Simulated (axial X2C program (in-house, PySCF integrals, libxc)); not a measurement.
Photoelectron levels of McC⁻ by EOM-IP-CCSD

Computed with an axial X2C code built on PySCF integrals: two-component X2C with atomic mean-field Coulomb and Gaunt terms, Gaussian nuclei, basis Mc dyall-acv3z, C dyall-av3z with contracted cores.

R = 2.399 Å (1.090 times 2.201 Å, the PBE0 minimum at charge -1 for the lowest determinant).

Vertical detachment energies of McC⁻ to the states of McC:

| Ω of McC | vertical detachment energy (eV) | above lowest (cm⁻¹) | ionised spinor | one-hole weight |
| --- | --- | --- | --- | --- |
| 3/2 | 1.296 | 0 | 79% C pπ, 14% Mc pπ | 0.87 |
| 1/2 | 1.313 | 132 | 41% C pσ, 18% Mc pπ, 17% Mc pσ | 0.90 |

This point took 45 s on 1 thread of Arm Neoverse N1 (shared host).

Reference electrons by ω block (each with its −ω partner): 1/2: 33, 3/2: 18, 5/2: 8, 7/2: 2. 20 electrons of McC⁻ correlated (inner shells frozen), 88 natural virtual spinors (a truncated set); levels can be off by some tenths of an eV. Roots sought by Ω: (1/2: 4, 3/2: 3, 5/2: 1); rows need 60 % one-particle weight and stop where some Ω has no more roots. Missing are any skipped roots, higher Ω and states of a further excitation; these come out far too high here and may in truth be low or lowest. T1 of the reference 0.038 (Lee–Taylor). Number of frozen shells: Mc 6 s, 5 p, 3 d, 2 f; C 1 s. Large amplitudes in the reference (orbital relaxation or multireference character) lower the reliability.
